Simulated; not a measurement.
All-electron atom: Hs V in [Rn] 5f14 6d4 (the NIST ground configuration).

Calculated with a radial shooting solver on a logarithmic mesh with Libxc functionals: Dirac Kohn-Sham, SOGGA, spin-unpolarised, spherical densities, finite nucleus; open shells fill j = l - 1/2 first; Fermi nuclear charge, rms radius 5.97 fm (estimated from 0.836 A^(1/3) + 0.57 fm).

Energy parts (hartree):
total: -42847.3539
kinetic: 58816.7801
electron-nucleus: -116345.3161
Hartree: 15321.9573
exchange-correlation: -640.7751

Orbitals (lengths in bohr, moments of r in powers of bohr):
\begin{tabular}{lrrr}
orbital & occ. & eigenvalue (hartree) & <1/r> \\ \hline
1s1/2 & 2 & -6374.605 & 169.8 \\
2s1/2 & 2 & -1273.502 & 44.89 \\
2p1/2 & 2 & -1238.751 & 45.28 \\
2p3/2 & 4 & -914.3508 & 27.52 \\
3s1/2 & 2 & -338.5358 & 15.88 \\
3p1/2 & 2 & -321.7150 & 15.89 \\
3p3/2 & 4 & -243.9517 & 11.16 \\
3d3/2 & 4 & -217.5108 & 11.06 \\
3d5/2 & 6 & -203.6119 & 10.30 \\
4s1/2 & 2 & -95.51946 & 6.782 \\
4p1/2 & 2 & -87.39816 & 6.698 \\
4p3/2 & 4 & -65.57504 & 5.085 \\
4d3/2 & 4 & -52.86735 & 4.917 \\
4d5/2 & 6 & -49.20748 & 4.647 \\
4f5/2 & 6 & -32.48587 & 4.427 \\
4f7/2 & 8 & -31.42621 & 4.326 \\
5s1/2 & 2 & -24.80588 & 3.120 \\
5p1/2 & 2 & -21.25943 & 3.015 \\
5p3/2 & 4 & -15.20131 & 2.388 \\
5d3/2 & 4 & -10.02421 & 2.178 \\
5d5/2 & 6 & -9.14984 & 2.066 \\
6s1/2 & 2 & -5.34573 & 1.349 \\
6p1/2 & 2 & -4.14902 & 1.234 \\
5f5/2 & 6 & -3.18017 & 1.651 \\
5f7/2 & 8 & -3.01460 & 1.607 \\
6p3/2 & 4 & -3.00845 & 0.9723 \\
6d3/2 & 4 & -1.65674 & 0.7420 \\
6d5/2 & 0 & -1.56001 & 0.7016 \\
\end{tabular}

The highest occupied level is 6d3/2 at -45.082 eV. For comparison, the ionisation energy in NIST's Atomic Spectra Database is 51.2 eV (semi-empirical). In exact Kohn-Sham theory the highest level is minus the ionisation energy, but local and semilocal functionals leave it too shallow, through self-interaction and a potential that decays too fast; potentials with the right tail come closer. The density falls to 0.001 e/bohr^3 at r = 3.38 bohr. The electron density at the nucleus is 2.456e+07 e/bohr^3.

Beside tabulated values, note that spin-unpolarised runs miss the spin-polarisation part of the exchange energy of open shells.

The calculation behind this took 0.23 s of wall time on one thread (processor not recorded).
